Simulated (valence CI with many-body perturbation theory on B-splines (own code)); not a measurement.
Which ion has this spectrum?

A relativistic CI+MBPT calculation for an atom or ion with 16 electrons gives these levels (× 10³ cm⁻¹):

```csv
J,Parity,E,g
2,even,0.00,1.31
0,even,240.90,
2,odd,2849.5,1.03
3,odd,2956.1,1.05
1,odd,2961.1,1.06
0,odd,2965.0,
4,odd,5602.4,1.23
2,odd,5714.8,1.20
2,even,5824.8,0.76
3,odd,5917.9,1.21
1,odd,6064.1,1.06
0,even,6140.3,
3,even,8650.3,1.06
2,even,8780.2,1.15
```

The energies are calculated, and their last digits are not significant.

(1) Which is it?
A. Cf82+
B. Es83+
C. Md85+
D. Fm84+

Results:

(1) C. Md85+, ground level (3s^2 3p1/2^2 3p3/2^2) J=2.

Run time: the run behind this took 7.6 min of wall time on one thread of Intel Xeon at 2.3 GHz. The host was shared with other jobs.
